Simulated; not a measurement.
C5H15BN3, charge -1, quintet, at a GFN2-xTB geometry of the parent state (a state made from the parent by changing its charge; the spin is typed, not shown lowest) (a gas-phase anion, which may not be bound at this level); MP2/3-21G.

The input:
Input:
```yaml
crystal:
  periodic: [false, false, false]
  atoms:
    - {symbol: C, position_ang: [0.82234992, -1.85907293, -1.83249116]}
    - {symbol: N, position_ang: [-0.21496222, -1.14750505, -1.18903450]}
    - {symbol: B, position_ang: [-0.13302068, -0.22164444, -0.21059546]}
    - {symbol: N, position_ang: [-1.36468441, 0.51178339, 0.19941677]}
    - {symbol: C, position_ang: [-1.56335269, 0.98483549, 1.53170800]}
    - {symbol: C, position_ang: [-2.58995172, 0.23291338, -0.48128805]}
    - {symbol: N, position_ang: [1.07970432, 0.28556758, 0.58545128]}
    - {symbol: C, position_ang: [2.18278150, -0.58241049, 0.84729881]}
    - {symbol: C, position_ang: [1.49673169, 1.63431705, 0.36712916]}
    - {symbol: H, position_ang: [1.03584478, -2.83906792, -1.34910707]}
    - {symbol: H, position_ang: [0.52474368, -2.09989070, -2.87564024]}
    - {symbol: H, position_ang: [1.80908313, -1.34171669, -1.91275670]}
    - {symbol: H, position_ang: [-2.20838032, 0.30787278, 2.13306412]}
    - {symbol: H, position_ang: [-2.05584836, 1.97711490, 1.54161557]}
    - {symbol: H, position_ang: [-0.59950197, 1.06571669, 2.02799652]}
    - {symbol: H, position_ang: [-3.16287702, 1.15890243, -0.67827315]}
    - {symbol: H, position_ang: [-3.25505786, -0.44315568, 0.09234644]}
    - {symbol: H, position_ang: [-2.33124032, -0.25296230, -1.41833047]}
    - {symbol: H, position_ang: [2.98561914, -0.53444333, 0.08091698]}
    - {symbol: H, position_ang: [2.66063814, -0.32741726, 1.81588458]}
    - {symbol: H, position_ang: [1.82782067, -1.60938767, 0.89936632]}
    - {symbol: H, position_ang: [0.62523077, 2.24518958, 0.14187961]}
    - {symbol: H, position_ang: [1.99984568, 2.04879542, 1.26374127]}
    - {symbol: H, position_ang: [2.21742703, 1.74025541, -0.47470176]}
basis:
  gaussian:
    orbitals: 3-21G.json
total_charge: -1
magnetization: {spin_polarized: true, initial_magnetization: 4}
correlation: {method: mp2}
```
The basis file holds 3-21G in the JSON format of the Basis Set Exchange.

### Question
Write the output that the program gives for this input, abridged.

### Answer

```
Functional definition: HF
1458 factors; integrals over basis functions are off by at most 9.9e-4 eV
mean field evaluation 1: about -10427.8258 eV, gradient 2.8e1 eV
mean field evaluation 2: about -10429.2032 eV, gradient 2.8e1 eV
mean field evaluation 4: about -10435.0210 eV, gradient 6.0e0 eV
mean field evaluation 8: about -10436.5183 eV, gradient 1.6e0 eV
mean field evaluation 16: about -10436.7665 eV, gradient 1.4e-1 eV
mean field evaluation 32: about -10436.3480 eV, gradient 3.0e0 eV
mean field evaluation 64: about -10436.1050 eV, gradient 1.6e-1 eV
mean field evaluation 96: about -10433.6189 eV, gradient 5.9e0 eV
mean field evaluation 128: about -10436.7667 eV, gradient 6.1e-4 eV
mean field -10436.76671061 eV, -383.5441023204 hartree, gradient 3.5e-6 eV, S^2 6.025143; 9 other end points of the search recorded, 0 dependent functions left out
9 core orbitals not correlated
reference -10436.76671061 eV, -383.5441023204 hartree; 29, 25 occupied and 73, 77 virtual orbitals, 1458 factors
second order -21.80058408 eV of doubles, -0.00000000 eV of singles
Total energy: -10458.56729469 eV, -384.3452590083 hartree
```
